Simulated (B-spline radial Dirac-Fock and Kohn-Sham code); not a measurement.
**Electron momentum distribution of Bk⁷⁷⁺: Compton profiles**

System: Bk⁷⁷⁺, configuration [Ar] 3d2.

Input of the calculation (task.json; shells as n, l, electrons):

```json
{"items": [{
  "Z": 97,
  "q": 77,
  "cfg": [[1, 0, 2], [2, 0, 2], [2, 1, 6], [3, 0, 2], [3, 1, 6], [3, 2, 2]],
  "A": 247,
  "rrms": 5.8153,
  "do": ["scatter"],
  "s": [0.0, 0.05, 0.1, 0.15, 0.2, 0.25, 0.3, 0.35, 0.4, 0.45, 0.5, 0.6, 0.7, 0.8, 0.9, 1.0, 1.1, 1.2, 1.4, 1.6, 1.8, 2.0, 2.5, 3.0, 3.5, 4.0, 5.0, 6.0],
  "pz": [0, 0.1, 0.2, 0.3, 0.4, 0.5, 0.6, 0.8, 1.0, 1.2, 1.4, 1.6, 1.8, 2.0, 2.5, 3.0, 4.0, 5.0, 7.0, 10.0, 15.0, 20.0, 30.0, 40.0, 60.0, 100.0],
  "hv_scatter": [1000, 2000, 5000, 17479.3, 20000, 30000, 50000, 200000]
}]}
```

Launch: `python xray_run.py task.json out`

Model: the impulse approximation on Dirac-Fock orbitals of the configuration average with a finite nucleus. Program: a radial atomic solver. pz is in atomic units of momentum; subshell profiles are per electron, for a selection of subshells; open shells are spread over both j values by their weights.

```
 pz   J total   J 2p1/2   J 3p1/2   J 3p3/2   J 3d5/2
  0    0.4734    0.0116    0.0293    0.0325    0.0216
  1    0.4721    0.0116    0.0293    0.0325    0.0216
1.2    0.4715    0.0116    0.0293    0.0325    0.0216
1.4    0.4707    0.0116    0.0293    0.0325    0.0216
1.6    0.4699    0.0116    0.0293    0.0325    0.0216
1.8    0.4690    0.0116    0.0293    0.0325    0.0216
  2    0.4679    0.0116    0.0293    0.0325    0.0216
2.5    0.4648    0.0116    0.0293    0.0325    0.0216
  3    0.4610    0.0116    0.0292    0.0324    0.0216
  4    0.4513    0.0116    0.0291    0.0321    0.0216
  5    0.4389    0.0116    0.0287    0.0316    0.0216
  7    0.4066    0.0116    0.0275    0.0296    0.0215
 10    0.3447    0.0115    0.0236    0.0240    0.0208
 15    0.2385    0.0111    0.0141    0.0120    0.0177
 20    0.1629    0.0104   0.00623   0.00445    0.0125
 30   0.08952   0.00795   0.00137   0.00170   0.00423
 40   0.05339   0.00535   0.00120   0.00150   0.00117
 60   0.02071   0.00204  0.000673  0.000506  9.92e-05
100  0.005330  0.000321  0.000110  4.20e-05  2.08e-06
```

J(0) = 0.4734. The 3p3/2 subshell gives the largest part, 27 %.

Mean momentum ⟨p⟩ by subshell (a.u.): 1s1/2 124, 2s1/2 44.3, 2p1/2 57.0, 2p3/2 44.4, 3s1/2 23.2, 3p1/2 27.3, 3p3/2 23.7, 3d3/2 28.1, 3d5/2 27.1.
